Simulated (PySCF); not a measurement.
Someone meant to run PBE/3-21G (PySCF) on H$_{3}$Cl$_{2}$GaN, charge +1, singlet, geometry from GFN2-xTB (such geometries of metal compounds can be far from the true shape).

PySCF was given this input:
```python
from pyscf import gto, scf, dft

mol = gto.M(
    atom='''
Ga
Cl 1 2.059740
Cl 1 2.059594 2 145.597901
N  1 2.183438 3 107.296297 2 -179.485142
H  4 1.026692 1 111.348890 3 99.387296
H  4 1.025909 5 107.086190 1 122.709425
H  4 1.026206 6 107.752450 5 -114.493272
''',
    basis='3-21g',
    charge=2,
    verbose=3,
)

mf = dft.RKS(mol)
mf.xc = 'pbe'
mf.kernel()
mf.analyze()
```

The log (banner, timings and long lists left out):

```
Traceback (most recent call last):
  File "input.py", line 3, in <module>
  File "site-packages/pyscf/gto/mole.py", line 119, in M
  File "site-packages/pyscf/gto/mole.py", line 2604, in build
  File "site-packages/pyscf/gto/mole.py", line 2392, in nelec
RuntimeError: Electron number 73 and spin 0 are not consistent
Note mol.spin = 2S = Nalpha - Nbeta, not 2S+1
```

Question: What went wrong, and how is it mended?

Answer: The charge was typed as 2. The run stops with an error: `RuntimeError: Electron number 73 and spin 0 are not consistent`. Mend: charge=1.
```diff
     basis='3-21g',
-    charge=2,
+    charge=1,
 )
```
The mended run converges to -2886.72487 Eh.
